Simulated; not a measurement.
Reactions of C$_{6}$H$_{12}$ (`C=CC(C)CC`).

Calculated with an electronic-structure code (gas phase, PBE0-D4/def2-TZVP geometries, no zero-point term in ΔE). CBS: MP2 limit from def2 TZ/QZ plus the TZ coupled-cluster correction, frozen cores. This one scheme is used for every species. Double bonds are as drawn, so ΔE can hold a change between cis and trans. Functionals use def2-TZVPP. B3LYP here is the variant with VWN-RPA as its local correlation; programs differ in this. Triplets are unrestricted, without spin–orbit coupling. Elements past krypton have def2 core potentials. For Ge, I, Sn outer-core shells are correlated without core-valence functions, which leaves a few kJ/mol of doubt a bond. Scalar relativity is left out up to krypton. Each species was taken in one conformer, which may not be the lowest.

```tsv
reaction	CCSD(T)/CBS(def2) (eV)
`C=CC(C)CC` → `C/C=C/CCC`	-0.03
`C=CC(C)CC` → `C/C=C\CCC`	0.01
`C=CC(C)CC` + H₂ → `C=CCCC` + CH₄	-0.64
`C=CC(C)CC` + `[OH][GeH2][I]` → `C[O][GeH2][I]` + `C=CC(C)C`	?
`C=CC(C)CC` + `BB(C)O` → `BB(C)OC` + `C=CCCC`	0.59
`C=CC(C)CC` + `O[Si](O)(O)O` → `C=CO[Si](O)(O)O` + `CCCC`	?
`C=CC(C)CC` → `C=CC(C)C` + `[CH2]` (triplet)	?
`C=CC(C)CC` → `C=CCC(C)C`	0.02
`C=CC(C)CC` + `[OH][Sn]([OH])([Cl])[Cl]` → `C[O][Sn]([OH])([Cl])[Cl]` + `C=CC(C)C`	0.60
`C=CC(C)CC` → `CC(C)=C(C)C`	0.02
```

Q: Fill in the missing values. (Best estimate.)

A: the program gave: `C=CC(C)CC` + `[OH][GeH2][I]` → `C[O][GeH2][I]` + `C=CC(C)C`: +0.67 eV; `C=CC(C)CC` + `O[Si](O)(O)O` → `C=CO[Si](O)(O)O` + `CCCC`: +0.49 eV; `C=CC(C)CC` → `C=CC(C)C` + `[CH2]` (triplet): +4.54 eV.

Largest T1 diagnostic: 0.013, for `C[O][Sn]([OH])([Cl])[Cl]`.

Wall times of runs on species here (2 to 18 atoms): PBE0-D4/def2-TZVPP single point (19 runs), 0.05 to 15 s each on 2 to 4 threads, plus one NVIDIA H100 GPU for 7 of the runs; PBE0-D4/def2-TZVP vibrational analysis (9 runs), 0.15 s to 6.6 min each on 2 to 4 threads. They ran on various AMD EPYC, Arm Neoverse and Intel Xeon processors (where recorded). Some hosts and some GPUs were shared with other jobs. The program was a development build.
